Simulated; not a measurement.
Ionisation ladder of arsenic, from As22+ to As32+. Each ion is in the ground configuration listed by NIST, and IE = E(next ion) - E(this ion), with E = 0 for the bare nucleus. All-electron calculation, scalar-relativistic Kohn-Sham, PBEsol, spin-polarised, spherical densities, finite nucleus; open shells are filled with parallel spins first; Fermi nuclear charge, rms radius 4.0968 fm. Program: a radial shooting solver on a logarithmic mesh with Libxc functionals.

| species | configuration | E (hartree) | IE, Delta-SCF (eV) | -e(HOMO) (eV) | HOMO | IE, NIST (eV) | kind | error (eV) |
|---|---|---|---|---|---|---|---|---|
| As22+ | [Ne] 3s1 | -1961.92720 | 958.73 | 939.11 | 3s up | 956.79 | semi-emp. | +1.9 |
| As23+ | [Ne] | -1926.69451 | 2367.3 | 2304.7 | 2p | 2357 | semi-emp. | +10.4 |
| As24+ | [He] 2s2 2p5 | -1839.69848 | 2493.6 | 2430.9 | 2p down | 2486 | semi-emp. | +7.6 |
| As25+ | [He] 2s2 2p4 | -1748.06086 | 2618.7 | 2557.0 | 2p down | 2626 | semi-emp. | -7.3 |
| As26+ | [He] 2s2 2p3 | -1651.82399 | 2792.3 | 2725.2 | 2p up | 2766 | semi-emp. | +26.3 |
| As27+ | [He] 2s2 2p2 | -1549.20864 | 2927.4 | 2860.3 | 2p up | 2938 | semi-emp. | -10.6 |
| As28+ | [He] 2s2 2p1 | -1441.62785 | 3061.0 | 2995.1 | 2p up | 3088 | semi-emp. | -27.1 |
| As29+ | [He] 2s2 | -1329.13656 | 3282.6 | 3232.9 | 2s | 3287 | semi-emp. | -4.4 |
| As30+ | [He] 2s1 | -1208.50410 | 3413.4 | 3363.2 | 2s up | 3411.6 | theory | +1.8 |
| As31+ | [He] | -1083.06386 | 14451.5 | 14246.4 | 1s | 14447.7 | theory | +3.8 |
| As32+ | 1s1 | -551.98157 | 15020.2 | 14811.5 | 1s up | 15028.9 | theory | -8.7 |

Reference values: NIST Atomic Spectra Database (exp. = measured, semi-emp. = semi-empirical, theory = theoretical value adopted there). The ionisation energy per charge of the ion left behind rises most, in proportion, at As31+ ([He]), from 110.11 to 451.61 eV. Against the entries that are not theoretical the mean signed error is 0.0 % and the largest +1.0 %. Open shells are spherical and high-spin; term and fine-structure splittings are not resolved.

Time and hardware: 11 timed runs behind this took 0.03 to 0.1 s of wall time each (median 0.07 s), on one thread (processor not recorded).
